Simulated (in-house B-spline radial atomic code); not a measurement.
## Es IV (Es3+): [Ne] 3s2 (3p1/2)2 (3p3/2)3 3d10 4s2 4p6 4d10 4f14 5s2 5p6 5d10 5f11 6s2 (6p1/2)1 (6p3/2)4 7s1 (with a hole in an inner shell)

Level of theory: Dirac-Hartree-Fock, average of the jj configuration, Fermi nucleus of rms radius 5.85048 fm; calculated with a B-spline radial code for spherical atoms.

Screening seen three ways: the hydrogenic charge with the same mean radius, Z_r = [3n² - l(l+1)]/(2<r>), the one with the same energy, Z_e = n√(-2ε), and Slater's rules. Values are occupation-weighted means over j. An effective charge above Z reflects the relativistic contraction of the inner shells.

```tsv
shell	electrons	ε (eV)	<r> (bohr)	Z_r	Z_e	Slater
1s	2	-139650	0.0122	122.95	101.31	98.70
2s	2	-27156	0.05027	119.34	89.35	94.85
2p	6	-22534	0.04777	104.67	81.39	94.85
3s	2	-7166.1	0.1311	102.98	68.85	88.10
3p	5	-5967	0.1348	92.71	62.83	88.10
3d	10	-4639	0.1258	83.45	55.40	78.85
4s	2	-1994.2	0.2821	85.07	48.43	72.10
4p	6	-1555.4	0.3033	75.82	42.77	72.10
4d	10	-1088.3	0.3156	66.53	35.77	60.85
4f	14	-647.94	0.3047	59.08	27.60	49.45
5s	2	-502.39	0.577	64.99	30.38	42.35
5p	6	-357.07	0.6457	56.53	25.61	42.35
5d	10	-193.58	0.749	46.06	18.86	28.85
6s	2	-103.28	1.262	42.78	16.53	13.25
6p	5	-62.983	1.559	34.00	12.91	13.25
5f	11	-49.471	1.024	30.76	9.53	18.50
7s	1	-28.707	2.982	24.65	10.17	5.05
```

The least bound orbital is 7s1/2 at -28.71 eV, and it is also the most diffuse (<r> = 2.982 bohr). The part-filled 3p shell lies below the filled 6s shell in orbital energy.

For the 1s electron the small component carries 15.1 % of the norm, the zero-frequency Breit interaction raises the level by 660.5 eV, self-energy by 475.5 eV, and vacuum polarisation lowers it by 132.9 eV.

The calculation behind this took 2 s (wall time) on one thread (processor not recorded).
